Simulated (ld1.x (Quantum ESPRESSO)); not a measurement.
Ra: excitation energies, all-electron against TM

```json
{"Element": "radium (Ra)", "Generator": "ld1.x (Quantum ESPRESSO) 7.5", "Type": "norm-conserving Troullier–Martins (Kleinman–Bylander form)", "Functional": "PBEsol", "Relativity": "scalar-relativistic", "Frozen core": "[Rn]", "Valence charge": "2", "Reference configuration": "6d0 7s2 7p0", "Partial waves": "7s (bound): rc 4.15 bohr; 7p (bound, empty): rc 3.30 bohr; 6d (bound, empty): rc 1.20 bohr", "Local potential": "all-electron potential smoothed inside 3.45 bohr (lloc = -2)", "Core correction": "Bessel-smoothed model core inside 1.00 bohr"}
```

Energies are relative to the spin-unpolarised reference configuration 6d0 7s2 7p0; without spin polarisation the order of configurations can differ from experiment. Not all tests gave a result: 3 of 7 tests not solved or not reliable. Left out of the table: 6d1 7s0 7p0 (solver errors, printed error -3.1 eV); 6d0.5 7s1.5 7p0 (solver errors, printed error -584 meV); 6d1 7s1 7p0 (solver errors, printed error -2.4 eV).

| valence configuration | charge | ΔE all-electron (eV) | error AE − PS (meV) |
| --- | --- | --- | --- |
| 6d0 7s1.5 7p0 | +0.5 | 2.184 | -0.7 |
| 6d0 7s1 7p1 | 0 | 2.370 | -13 |
| 6d0 7s0 7p2 | 0 | 4.853 | -61 |

(1) What are ΔE and the potential's error for 6d0 7s1 7p0?

Note: ghost state, extra bound levels that the all-electron valence spectrum of the same l lacks: p at -44.7 eV. A true bound ghost makes a file unfit for plane-wave use. The 6d radius (1.20 bohr) lies inside the outermost node of the all-electron wave (1.22 bohr), which a nodeless pseudo-wave cannot match soundly.

Results:

(1) ΔE = 5.471 eV all-electron; the error (AE − PS) is -6.7 meV.

Timing: the run behind this needed 4.2 s (wall time) on one thread (processor not recorded).
